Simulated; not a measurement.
Db, configuration [Rn] 5f14 6d3 7s2. Method: Dirac Kohn-Sham, BLYP, spin-unpolarised, spherical densities, finite nucleus; open shells fill j = l - 1/2 first; Fermi nuclear charge, rms radius 5.96 fm (estimated from 0.836 A^(1/3) + 0.57 fm); computed with a radial shooting solver on a logarithmic mesh with Libxc functionals.

Spin-orbit splittings of the eigenvalues, e(l+1/2) - e(l-1/2), with zeta = 2 splitting/(2l+1) and mean radii in bohr:

| shell | occ. | splitting (eV) | zeta (eV) | <r> j=l-1/2 | <r> j=l+1/2 |
|---|---|---|---|---|---|
| 2p | 6 | 7573 | 5049 | 0.03592 | 0.04809 |
| 3p | 6 | 1804 | 1202 | 0.1111 | 0.1328 |
| 3d | 10 | 332.0 | 132.8 | 0.1136 | 0.1197 |
| 4p | 6 | 500.2 | 333.5 | 0.2531 | 0.2937 |
| 4d | 10 | 85.91 | 34.36 | 0.2862 | 0.2974 |
| 4f | 14 | 24.53 | 7.010 | 0.2781 | 0.2835 |
| 5p | 6 | 135.4 | 90.24 | 0.5283 | 0.6118 |
| 5d | 10 | 19.72 | 7.888 | 0.6597 | 0.6871 |
| 5f | 14 | 3.329 | 0.9511 | 0.8901 | 0.9173 |
| 6p | 6 | 22.52 | 15.02 | 1.223 | 1.497 |
| 6d | 3 | 1.062 | 0.4248 | 2.475 | 2.789 |

Time and hardware: the calculation behind this needed 0.22 s of wall time on one thread (processor not recorded).
